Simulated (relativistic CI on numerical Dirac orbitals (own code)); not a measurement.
## Calculated levels, At XXXVI

Computed by Dirac-Coulomb-Breit CI, orbitals from a KLI potential per configuration, QED by a radiative potential, unscaled Slater integrals (own radial code, finite nucleus).

CI space (outside the closed core [Ar] 3d10): 4s2 4p6 4d10 4f4, 4s2 4p6 4d9 4f5, 4s2 4p6 4d10 4f3 5s, 4s2 4p6 4d10 4f3 5p, 4s2 4p5 4d10 4f5, 4s2 4p6 4d10 4f2 5s2, 4s2 4p6 4d10 4f2 5s 5p, 4s2 4p6 4d10 4f3 5d, 4s 4p6 4d10 4f5, 4s2 4p6 4d10 4f2 5p2, 4s2 4p6 4d9 4f4 5s, 4s2 4p6 4d10 4f2 5s 5d, 4s2 4p6 4d9 4f3 5s2, 4s2 4p6 4d10 4f3 5f, 4s2 4p6 4d10 4f2 5p 5d, 4s2 4p6 4d10 4f3 5g, 4s2 4p6 4d10 4f3 6s, 4s2 4p6 4d10 4f2 5d2, 4s2 4p6 4d10 4f3 6d, 4p6 4d10 4f4 5s2. Levels of other configurations are missing.

| No. | Configuration | Term | J | E (cm⁻¹) | % | Next component (%) | Lifetime (s) | jj configuration (%) |
| --- | --- | --- | --- | --- | --- | --- | --- | --- |
| 41 | 4s2 4p6 4d10 4f4 | 3M | 10 | 202764 | 68 | 32 1N | 3.04e-03 | 4f5/2^2 4f7/2^2 (84) |
| 42 | 4s2 4p6 4d10 4f4 | 3F | 3 | 203004 | 31 | 26 3D | 3.68e-04 | 4f5/2^2 4f7/2^2 (60) |
| 43 | 4s2 4p6 4d10 4f4 | 5I | 8 | 206090 | 34 | 30 3M | 8.62e-05 | 4f5/2 4f7/2^3 (68) |
| 44 | 4s2 4p6 4d10 4f4 | 3G | 4 | 209026 | 30 | 25 3H | 1.22e-04 | 4f5/2^2 4f7/2^2 (67) |
| 45 | 4s2 4p6 4d10 4f4 | 3K | 6 | 213814 | 45 | 34 5G | 2.32e-04 | 4f5/2^2 4f7/2^2 (54) |
| 46 | 4s2 4p6 4d10 4f4 | 3H | 4 | 217438 | 47 | 19 3G | 1.55e-04 | 4f5/2^2 4f7/2^2 (74) |
| 47 | 4s2 4p6 4d10 4f4 | 3F | 3 | 220473 | 51 | 26 3G | 1.59e-04 | 4f5/2^2 4f7/2^2 (65) |
| 48 | 4s2 4p6 4d10 4f4 | 3G | 4 | 220633 | 35 | 22 1G | 1.08e-04 | 4f5/2^2 4f7/2^2 (40) |
| 49 | 4s2 4p6 4d10 4f4 | 3H | 5 | 221099 | 59 | 21 3G | 2.63e-04 | 4f5/2^2 4f7/2^2 (80) |
| 50 | 4s2 4p6 4d10 4f4 | 3I | 5 | 224883 | 34 | 26 1H | 1.35e-04 | 4f5/2 4f7/2^3 (40) |
| 51 | 4s2 4p6 4d10 4f4 | 3F | 2 | 231803 | 42 | 23 3P | 8.69e-05 | 4f5/2 4f7/2^3 (59) |
| 52 | 4s2 4p6 4d10 4f4 | 3L | 9 | 235563 | 67 | 33 3M | 1.54e-04 | 4f5/2 4f7/2^3 (99) |
| 53 | 4s2 4p6 4d10 4f4 | 3D | 1 | 235842 | 55 | 34 3P | 6.60e-05 | 4f5/2 4f7/2^3 (97) |
| 54 | 4s2 4p6 4d10 4f4 | 3G | 3 | 236446 | 40 | 27 5D | 1.39e-04 | 4f5/2^2 4f7/2^2 (58) |
| 55 | 4s2 4p6 4d10 4f4 | 3F | 3 | 239618 | 49 | 32 3D | 9.32e-05 | 4f5/2 4f7/2^3 (85) |
| 56 | 4s2 4p6 4d10 4f4 | 1L | 8 | 243115 | 50 | 49 3K | 5.77e-04 | 4f5/2^2 4f7/2^2 (97) |
| 57 | 4s2 4p6 4d10 4f4 | 3H | 6 | 243405 | 49 | 24 3I | 1.41e-04 | 4f5/2 4f7/2^3 (61) |
| 58 | 4s2 4p6 4d10 4f4 | 5D | 0 | 244667 | 44 | 36 3P | 5.59e-05 | 4f5/2^2 4f7/2^2 (79) |
| 59 | 4s2 4p6 4d10 4f4 | 3F | 2 | 244788 | 48 | 21 1D | 1.35e-04 | 4f5/2^2 4f7/2^2 (44) |
| 60 | 4s2 4p6 4d10 4f4 | 3G | 4 | 245027 | 57 | 17 3H | 9.73e-05 | 4f5/2^2 4f7/2^2 (55) |
| 61 | 4s2 4p6 4d10 4f4 | 3K | 7 | 248041 | 69 | 29 3I | 3.41e-04 | 4f5/2^2 4f7/2^2 (94) |
| 62 | 4s2 4p6 4d10 4f4 | 3H | 5 | 251486 | 42 | 29 3I | 7.33e-05 | 4f5/2^2 4f7/2^2 (52) |
| 63 | 4s2 4p6 4d10 4f4 | 3G | 5 | 253684 | 44 | 18 3I | 1.35e-04 | 4f5/2 4f7/2^3 (56) |
| 64 | 4s2 4p6 4d10 4f4 | 1G | 4 | 253957 | 40 | 24 3F | 1.10e-04 | 4f5/2 4f7/2^3 (58) |
| 65 | 4s2 4p6 4d10 4f4 | 3H | 6 | 261240 | 37 | 30 1I | 1.99e-04 | 4f5/2^2 4f7/2^2 (51) |
| 66 | 4s2 4p6 4d10 4f4 | 1K | 7 | 261750 | 53 | 41 3I | 1.22e-04 | 4f5/2 4f7/2^3 (91) |
| 67 | 4s2 4p6 4d10 4f4 | 3F | 3 | 266449 | 54 | 23 3D | 1.31e-04 | 4f5/2^2 4f7/2^2 (57) |
| 68 | 4s2 4p6 4d10 4f4 | 1D | 2 | 267957 | 47 | 17 3F | 1.01e-04 | 4f5/2 4f7/2^3 (64) |
| 69 | 4s2 4p6 4d10 4f4 | 1N | 10 | 270912 | 68 | 32 3M | 1.39e-04 | 4f5/2 4f7/2^3 (84) |
| 70 | 4s2 4p6 4d10 4f4 | 3F | 4 | 273828 | 38 | 16 3H | 9.34e-05 | 4f5/2 4f7/2^3 (60) |
| 71 | 4s2 4p6 4d10 4f4 | 3P | 1 | 278597 | 65 | 19 3D | 7.57e-05 | 4f5/2^2 4f7/2^2 (71) |
| 72 | 4s2 4p6 4d10 4f4 | 3F | 4 | 279338 | 34 | 33 1G | 1.30e-04 | 4f5/2 4f7/2^3 (59) |
| 73 | 4s2 4p6 4d10 4f4 | 3K | 8 | 281411 | 42 | 29 1L | 5.63e-05 | 4f7/2^4 (85) |
| 74 | 4s2 4p6 4d10 4f4 | 3H | 6 | 282682 | 44 | 23 3K | 7.93e-05 | 4f5/2 4f7/2^3 (56) |
| 75 | 4s2 4p6 4d10 4f4 | 3H | 5 | 290660 | 33 | 31 3G | 6.33e-05 | 4f5/2 4f7/2^3 (62) |
| 76 | 4s2 4p6 4d10 4f4 | 1I | 6 | 290668 | 43 | 36 3I | 1.65e-04 | 4f5/2 4f7/2^3 (63) |
| 77 | 4s2 4p6 4d10 4f4 | 3G | 3 | 292169 | 59 | 28 3F | 5.95e-05 | 4f5/2 4f7/2^3 (74) |
| 78 | 4s2 4p6 4d10 4f4 | 3G | 4 | 293785 | 30 | 28 3H | 8.00e-05 | 4f5/2 4f7/2^3 (58) |
| 79 | 4s2 4p6 4d10 4f4 | 3D | 2 | 294023 | 45 | 24 3P | 1.62e-04 | 4f5/2^2 4f7/2^2 (48) |
| 80 | 4s2 4p6 4d10 4f4 | 3G | 5 | 300251 | 46 | 35 3H | 1.04e-04 | 4f5/2 4f7/2^3 (40) |
| 81 | 4s2 4p6 4d10 4f4 | 3K | 8 | 308033 | 48 | 48 1L | 1.20e-04 | 4f5/2 4f7/2^3 (93) |
| 82 | 4s2 4p6 4d10 4f4 | 1D | 2 | 308059 | 36 | 27 3P | 6.34e-05 | 4f7/2^4 (42) |
| 83 | 4s2 4p6 4d10 4f4 | 3G | 3 | 310120 | 45 | 22 3D | 7.09e-05 | 4f5/2 4f7/2^3 (62) |
| 84 | 4s2 4p6 4d10 4f4 | 3I | 7 | 318836 | 70 | 23 3K | 1.26e-04 | 4f5/2 4f7/2^3 (93) |
| 85 | 4s2 4p6 4d10 4f4 | 3G | 5 | 322209 | 42 | 23 1H | 6.24e-05 | 4f7/2^4 (58) |
| 86 | 4s2 4p6 4d10 4f4 | 1D | 2 | 323257 | 35 | 30 3F | 5.47e-05 | 4f7/2^4 (52) |
| 87 | 4s2 4p6 4d10 4f4 | 3F | 4 | 327226 | 43 | 37 1G | 8.75e-05 | 4f5/2^2 4f7/2^2 (41) |
| 88 | 4s2 4p6 4d10 4f4 | 3H | 6 | 335190 | 44 | 40 1I | 1.44e-04 | 4f5/2^2 4f7/2^2 (67) |
| 89 | 4s2 4p6 4d10 4f4 | 3H | 4 | 342849 | 33 | 26 1G | 6.03e-05 | 4f7/2^4 (44) |
| 90 | 4s2 4p6 4d10 4f4 | 1F | 3 | 348816 | 56 | 34 3D | 1.03e-04 | 4f5/2 4f7/2^3 (83) |
| 91 | 4s2 4p6 4d10 4f4 | 3D | 1 | 350280 | 76 | 18 3P | 5.05e-05 | 4f5/2 4f7/2^3 (77) |
| 92 | 4s2 4p6 4d10 4f4 | 3F | 2 | 355563 | 46 | 40 3P | 5.74e-05 | 4f5/2 4f7/2^3 (49) |
| 93 | 4s2 4p6 4d10 4f4 | 1H | 5 | 358698 | 43 | 25 3G | 7.54e-05 | 4f5/2 4f7/2^3 (72) |
| 94 | 4s2 4p6 4d10 4f4 | 1S | 0 | 378765 | 52 | 47 3P | 5.95e-05 | 4f5/2 4f7/2^3 (72) |
| 95 | 4s2 4p6 4d10 4f4 | 3P | 2 | 381254 | 58 | 17 3F | 1.10e-04 | 4f5/2 4f7/2^3 (48) |
| 96 | 4s2 4p6 4d10 4f4 | 3H | 4 | 385757 | 41 | 28 1G | 7.91e-05 | 4f5/2^2 4f7/2^2 (54) |
| 97 | 4s2 4p6 4d10 4f4 | 1I | 6 | 390928 | 54 | 35 3H | 3.77e-05 | 4f7/2^4 (48) |
| 98 | 4s2 4p6 4d10 4f4 | 3F | 3 | 396999 | 76 | 13 3D | 7.42e-05 | 4f5/2 4f7/2^3 (96) |
| 99 | 4s2 4p6 4d10 4f4 | 3F | 4 | 401895 | 44 | 23 1G | 4.01e-05 | 4f7/2^4 (57) |
| 100 | 4s2 4p6 4d10 4f4 | 1D | 2 | 410523 | 32 | 27 3F | 5.01e-05 | 4f7/2^4 (69) |
| 101 | 4s2 4p6 4d10 4f4 | 3H | 6 | 411581 | 49 | 39 1I | 5.38e-05 | 4f5/2 4f7/2^3 (74) |
| 102 | 4s2 4p6 4d10 4f4 | 3H | 5 | 416165 | 64 | 34 1H | 9.55e-05 | 4f5/2 4f7/2^3 (96) |
| 103 | 4s2 4p6 4d10 4f4 | 3P | 1 | 422465 | 92 | 6 3D | 5.80e-05 | 4f5/2 4f7/2^3 (93) |
| 104 | 4s2 4p6 4d10 4f4 | 1G | 4 | 446002 | 75 | 11 3G | 5.37e-05 | 4f5/2 4f7/2^3 (54) |
| 105 | 4s2 4p6 4d10 4f4 | 3P | 0 | 451667 | 67 | 31 1S | 7.08e-05 | 4f7/2^4 (58) |
| 106 | 4s2 4p6 4d10 4f4 | 1D | 2 | 520962 | 91 | 4 3D | 5.00e-05 | 4f5/2^2 4f7/2^2 (47) |
| 107 | 4s2 4p6 4d10 4f4 | 1S | 0 | 600144 | 90 | 10 3P | 2.53e-05 | 4f5/2^2 4f7/2^2 (47) |
| 108 | 4s2 4p6 4d10 4f3 5s | 5I° | 4 | 2050587 | 74 | 23 3H° | 1.23e-06 | 4f5/2^3 5s (90) |
| 109 | 4s2 4p6 4d10 4f3 5s | 5I° | 5 | 2060498 | 35 | 35 3I° | 1.98e-07 | 4f5/2^3 5s (91) |
| 110 | 4s2 4p6 4d9 4f5 | 7H° | 4 | 2097304 | 19 | 18 5H° | 6.82e-10 | 4d5/2^5 4f5/2^5 (68) |

Energies count from the lowest computed level; ° marks odd parity; lifetimes are radiative, by E1, M1, E2, M2 decay to levels of this space only. Filled j subshells are mostly left out of the jj labels.

The mean weight of the leading LS term, summed over parents, in these 70 levels is 50 %, and that of the leading jj configuration (from the same eigenvectors) 66 %, so jj coupling describes them better and the LS labels are nominal.

At this charge energies of transitions that change n are usually good to better than 1 %, and those within a shell (Δn = 0) to a few per cent. Terms inside the open d or f shell come out 10 to 20 % too wide with unscaled integrals.

LS names give the leading component of a level, which can be under half, so a name can repeat, a term be missing and a line seem to break the LS rules.

Time and hardware: the calculation behind this took 13 s (wall time) on one thread (processor not recorded).
